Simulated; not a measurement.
Spin states of SiHCl, started from a rough parent molecule geometry. Each multiplicity (1, 3) was relaxed separately from this start (or a copy with other small noise):

```xyz
3

Si     0.1475    -0.0402     0.7696
H      1.2055    -0.3347    -0.2432
Cl    -1.3530     0.3749    -0.5264
```

Charge 0. Energies are electronic, without zero-point terms. Runs at multiplicity 5 are not shown (unconverged, doubtful or too high), so this orders the listed states alone. The multiplicity alone is fixed; the spatial state is the one that the search reached.

### Question
What spin state does PBE0/def2-TZVP (unrestricted) prefer here?

### Answer
Singlet < triplet. The singlet lies lowest; the triplet follows 28.7 kcal/mol above it.

```csv
state,ΔE (kcal/mol),<S²>,point group,bonding,Hessian
singlet,0.0,0.00,Cs,"same bonds, bent, 95°",minimum
triplet,28.7,2.00,Cs,"same bonds, bent, 116°",minimum
```

- singlet: distances Si1–H2 1.529 Å, Si1–Cl3 2.077 Å; angles at Si1 95°.
- triplet: distances Si1–H2 1.491 Å, Si1–Cl3 2.047 Å; angles at Si1 116°.
